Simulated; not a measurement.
The numbers below are computed, except where a source is named.
Kinetic energies: the exact non-interacting value of the Kohn-Sham orbitals and orbital-free approximations, as 100 (|E| - |E exact|)/|E exact|, negative where the magnitude is too small. Species: Tl3+ [Xe] 4f14 5d10; Ru3+ [Kr] 4d5; Ba [Xe] 6s2; Be [He] 2s2. Level of theory: non-relativistic Kohn-Sham, PBE, spin-polarised, spherical densities, point nucleus (a radial shooting solver on a logarithmic mesh with Libxc functionals). Every spin shell is full or empty, so the densities are truly spherical. Functionals are evaluated on that one density, not self-consistently.

| functional | Tl3+ | Ru3+ | Ba | Be |
|---|---|---|---|---|
| exact (hartree) | 18959.3 | 4439.37 | 7883.04 | 14.5583 |
| Thomas-Fermi | -4.60 | -5.49 | -5.15 | -10.21 |
| von Weizsacker | -64.74 | -56.60 | -59.95 | -6.46 |
| TF + vW | +30.66 | +37.91 | +34.90 | +83.33 |
| TF + vW/9 | -0.68 | -0.67 | -0.70 | +0.18 |
| TF + vW/5 | +2.45 | +3.19 | +2.86 | +8.49 |
| LC94 | +0.02 | +0.08 | +0.04 | +0.14 |
| APBEK | +0.05 | +0.15 | +0.08 | +0.14 |
| revAPBEK | +0.18 | +0.34 | +0.25 | +0.97 |
| Perdew 92 | -0.67 | -0.66 | -0.69 | +0.20 |
| Thakkar | -0.78 | -0.51 | -0.64 | +0.38 |
| Pearson | -0.83 | -0.95 | -0.92 | -4.16 |
| LKT | +15.84 | +20.21 | +18.34 | +54.36 |
| PG1 | +12.35 | +15.92 | +14.37 | +46.94 |
| DePristo-Kress | -0.20 | -0.06 | -0.14 | -1.34 |
| Ernzerhof | -0.47 | -0.36 | -0.44 | +2.29 |

Time and hardware: 4 timed runs behind this took 0.1 to 0.3 s of wall time each, on one thread (processor not recorded).
